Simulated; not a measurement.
Results of a calculation; reference values are marked as such.
Valence configurations of neutral astatine. Code: a radial shooting solver on a logarithmic mesh with Libxc functionals. Model: scalar-relativistic Kohn-Sham, PBEsol, spin-polarised, spherical densities, finite nucleus; open shells are filled with parallel spins first (spin-orbit coupling, left out, can overturn this in heavy ions); Fermi nuclear charge, rms radius 5.5391 fm. Energies are relative to [Hg] 6p5; eigenvalues in eV for spin up.

valence,E (eV),moment (Bohr magnetons),e(4f),e(5d),e(6p),e(6s)
[Hg] 6p5,0.000,1,-194.54,-39.644,-6.955,-19.640
[Xe] 4f14 5d9 6s2 6p6,34.652,1,-201.20,-44.603,-7.722,-21.438
[Xe] 4f13 5d10 6s2 6p6,197.82,1,-216.79,-46.375,-7.730,-21.553
[Xe] 4f14 5d10 6s1 6p6,12.832,1,-196.29,-41.299,-7.570,-20.717
[Xe] 4f14 5d10 6s1.5 6p5.5,6.394,1,-195.42,-40.477,-7.264,-20.183
[Xe] 4f14 5d9.5 6s2 6p5.5,16.947,1,-197.87,-42.131,-7.343,-20.550

NIST lists [Hg] 6p5 as the ground configuration; this level of theory agrees among the configurations tried. The energies are those of spherical high-spin densities, not of single terms.

Time and hardware: 6 timed runs behind this took 0.33 to 0.43 s of wall time each (median 0.35 s), on one thread (processor not recorded).
